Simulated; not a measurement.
Reactions of `C[SiH2]Cl`.

Gas-phase electronic energies from the program, PBE0-D4/def2-TZVP geometries. CCSD(T)/CBS is the MP2 limit (def2-TZVPP, def2-QZVPP) plus CCSD(T) − MP2 in def2-TZVPP, frozen cores. This one scheme is used for every species. Functionals use def2-TZVPP. Open shells (•) are unrestricted, without spin–orbit coupling. Elements past krypton have def2 core potentials. For Ga, Ta outer-core shells are correlated without core-valence functions, which leaves a few kJ/mol of doubt a bond. Scalar relativity is left out up to krypton. Each species was taken in one conformer, which may not be the lowest.

```
                                                                                 reaction  CCSD(T)/CBS(def2) (kJ/mol)
                          `C[SiH2]Cl` + `C[B]1[O][AlH]1` → `C[SiH2][B]1[O][AlH]1` + `CCl`                         191
                      `C[SiH2]Cl` + `N[SiH2][SiH](N)O` → `N[SiH2][SiH2]Cl` + `C[SiH](N)O`                         -11
                                    `C[SiH2]Cl` + `[AlH2][SH]` → `C[SiH](S)Cl` + `[AlH3]`                          61
                                     `C[SiH2]Cl` + `[F][AlH2]` → `[F][AlH][SiH2]Cl` + CH₄                           ?
                   `C[SiH2]Cl` + `O[SiH2]N[SiH](O)O` → `C[SiH](Cl)[SiH2]O` + `N[SiH](O)O`                          91
          `C[SiH2]Cl` + `CC1=[N+](C)[AlH2-][N]1C` → `C[SiH2][N](C)[AlH2]` + `C/N=C(/C)Cl`                           ?
                                `C[SiH2]Cl` + `FCC[SiH2]Cl` → `C[SiH2]C[SiH2]Cl` + `FCCl`                         117
                                           `C[SiH2]Cl` + `[OH]`• → `[CH2][SiH2]Cl`• + H₂O                           ?
      `C[SiH2]Cl` + `[NH2][Ga]([Cl])[O][SiH3]` → `C[SiH2]O[SiH3]` + `[NH2][Ga]([Cl])[Cl]`                         -52
`C[SiH2]Cl` + `[NH]=[Ta]([NH2])([NH2])[NH2]` → `C[SiH2]N` + `[NH]=[Ta]([NH2])([NH2])[Cl]`                         -44
```

Fill in the missing values. (An estimate is asked.)

The program gave: `C[SiH2]Cl` + `[F][AlH2]` → `[F][AlH][SiH2]Cl` + CH₄: +1.3 kJ/mol; `C[SiH2]Cl` + `CC1=[N+](C)[AlH2-][N]1C` → `C[SiH2][N](C)[AlH2]` + `C/N=C(/C)Cl`: +166.5 kJ/mol; `C[SiH2]Cl` + `[OH]`• → `[CH2][SiH2]Cl`• + H₂O: -71.9 kJ/mol.

Largest T1 diagnostic: 0.018, for `[NH]=[Ta]([NH2])([NH2])[NH2]`.

Wall times of runs on species here (2 to 18 atoms): PBE0-D4/def2-TZVPP single point (31 runs), 0.2 to 20 s each on 2 to 4 threads, plus one NVIDIA H100 GPU for 4 of the runs; MP2/def2-QZVPP single point (21 runs), 4.3 to 39 s each on 2 to 4 threads, plus one NVIDIA H100 GPU for 5 of the runs; CCSD(T)/def2-TZVPP single point (31 runs), 0.3 s to 16 min each on 2 to 4 threads, plus one NVIDIA H100 GPU for 7 of the runs; PBE0-D4/def2-TZVP vibrational analysis (25 runs), 0.8 s to 6.1 min each on 2 to 4 threads, plus one NVIDIA H100 GPU for 3 of the runs. They ran on various AMD EPYC, Arm Neoverse and Intel Xeon processors (where recorded). Some hosts and some GPUs were shared, and the program was a development build.
